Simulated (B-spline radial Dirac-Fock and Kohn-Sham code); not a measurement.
**Rn: photoemission with 238 eV photons**

System: neutral radon, configuration [Xe] 4f14 5d10 6s2 6p6.

Method: independent-particle photoionisation in a Dirac-Hartree-Slater potential with a Latter tail, all multipoles, thresholds from Dirac-Fock ΔSCF. Computed with a B-spline atomic structure program. The asymmetry parameter β is from the dipole term alone. Kinetic energies are from the vacuum level.

The last column is dσ/dΩ = σ/(4π) · [1 − (β/2) P₂(cos θ)] at θ = 0° from the beam of unpolarised light.

```csv
subshell,electrons,binding (eV),kinetic (eV),σ (kb),β,dσ/dΩ (kb/sr)
N6 (4f5/2),6,236.4,1.64,122,0.28,8.37
N7 (4f7/2),8,229.6,8.44,167,0.32,11.2
O1 (5s),2,222.3,15.71,60.8,0.45,3.75
O2 (5p1/2),2,168.3,69.67,110,0.92,4.73
O3 (5p3/2),4,135.8,102.2,232,-0.39,22.0
O4 (5d3/2),4,55.49,182.5,75.1,0.16,5.49
O5 (5d5/2),6,51.03,187.0,112,-0.32,10.3
P1 (6s),2,28.00,210.0,18.8,1.34,0.493
P2 (6p1/2),2,13.75,224.3,11.7,0.00,0.930
P3 (6p3/2),4,9.83,228.2,30.1,0.04,2.35
```

Branching ratios of the spin-orbit partners (statistical value in brackets): 4f 1.37 (1.33), 5p 2.10 (2.00), 5d 1.49 (1.50), 6p 2.57 (2.00).

Run: 9.1 s of CPU time on 1 thread of Intel(R) Xeon(R) Platinum 8375C CPU @ 2.90GHz (shared host), peak memory 0.50 GiB.
